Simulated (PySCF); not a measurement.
Dipole moment and polarisability of Mo(C5H4Me)2Cl2

Species: Mo(C5H4Me)2Cl2, C₁₂H₁₄Cl₂Mo (singlet state).
Geometry (PBE0-D3(BJ)/def2-SVP, Å), atoms numbered from 1 in this order:
```xyz
29
C12H14Cl2Mo angstrom
Mo    -0.070   -0.235   -0.036
C      0.418    0.231    2.308
C      1.653    0.765    2.937
C     -0.677    0.990    1.815
C     -1.702    0.064    1.425
C     -1.206   -1.269    1.581
C      0.111   -1.136    2.119
H      2.511    0.112    2.736
H      1.495    0.820    4.028
H      1.892    1.767    2.560
H     -0.746    2.077    1.824
H     -2.714    0.327    1.127
H     -1.740   -2.201    1.417
H      0.797   -1.958    2.308
C      0.169    0.065   -2.308
C      1.454   -0.083   -3.043
C     -0.809   -0.967   -2.156
C     -1.920   -0.447   -1.480
C     -1.655    0.936   -1.215
C     -0.380    1.261   -1.728
H      2.145    0.730   -2.792
H      1.265   -0.079   -4.129
H      1.933   -1.034   -2.767
H     -0.667   -2.006   -2.443
H     -2.807   -1.006   -1.188
H     -2.326    1.633   -0.717
H      0.108    2.233   -1.696
Cl     2.182    0.684   -0.061
Cl     1.167   -2.315   -0.396
```

Level: PBE0/def2-SVPD (PySCF), static field, nuclei fixed, core orbitals frozen in the response. The polarisability tensor in these axes (au):

```
x   185.88  -1.08   0.45
y    -1.08 169.64   2.74
z     0.45   2.74 216.67
```

Task: Diagonalise the tensor; give its mean and Δα, where Δα² is half the sum of the squared differences of the eigenvalues.

Result: Principal values 169.41, 185.95 and 216.84 au; mean 190.73 au = 28.26 Å³ = 31.45 × 10⁻⁴⁰ C²·m²/J; Δα = 41.70 au (22 % of the mean).

Task: What is the dipole moment, and where does it point?

Result: (-6.10, 2.39, 0.92) D, 6.61 D in size, pointing from the negative to the positive side. Measured along this direction, the outermost atoms are H23 at the negative end and H12 at the positive end.

Task: Along which axes do the principal values lie, and how far do the nuclei extend along each?

Result: Largest value along (0.01, 0.06, 1.00), where the nuclei span 8.20 Å; middle along (1.00, -0.07, -0.01), 5.21 Å; least along (0.07, 1.00, -0.06), 4.72 Å. The response follows the extents in order.

Task: Sum over states: ᾱ = Σ f/ω², ω in Eh. What share falls to these 10 lowest TDDFT singlets (eV, f)? 2.05, 0.0006; 2.41, 0.0014; 2.52, 0.0002; 2.90, 0.0006; 4.05, 0.0002; 4.16, 0.0002; 4.33, 0.0014; 4.38, 0.0001; 4.45, 0.0017; 4.49, 0.0027.

Result: They add up to 0.61 au, 0.3 % of the 190.73 au; the largest single term is 0.18 au, from the state at 2.41 eV. Terms in order: 0.11, 0.18, 0.03, 0.06, 0.01, 0.01, 0.06, 0.00, 0.06, 0.10 au. Higher excitations give the rest. The strengths listed sum to 0.009.

Task: What depolarisation ratio follows for Rayleigh scattering of linearly polarised light, taking the static tensor?

Result: ρ = 3Δα²/(45ᾱ² + 4Δα²) = 5215.8/(1637054 + 6954.3) = 0.00317.

Task: What would n − 1 = 2πNα be for an ideal gas of these molecules at 400 K and 1 atm, electronic part alone?

Result: N = p/kT = 1.8347 × 10¹⁹ cm⁻³, so n − 1 = 2π × N × 28.26 × 10⁻²⁴ cm³ = 3258 × 10⁻⁶ at long wavelengths.

Task: Molar refractivity from α?

Result: Lorentz–Lorenz: R = (4π/3)N_A α = 2.5225 cm³/(mol·Å³) × 28.26 Å³ = 71.3 cm³/mol, in the limit of long wavelengths.

Geometry: PBE0-D3(BJ)/def2-SVP; no solvent, vibrations or thermal averaging. Atoms past krypton carry effective core potentials; spin–orbit coupling is left out.

The run behind these numbers computed excited states as well. Time: 2.6 min wall, 5.8 min CPU (with the writing of density and orbital grids); peak memory 3.6 GiB. Hardware: AMD EPYC 9R45, 2 threads, shared host with 96 logical CPUs at a one-minute load of 38.
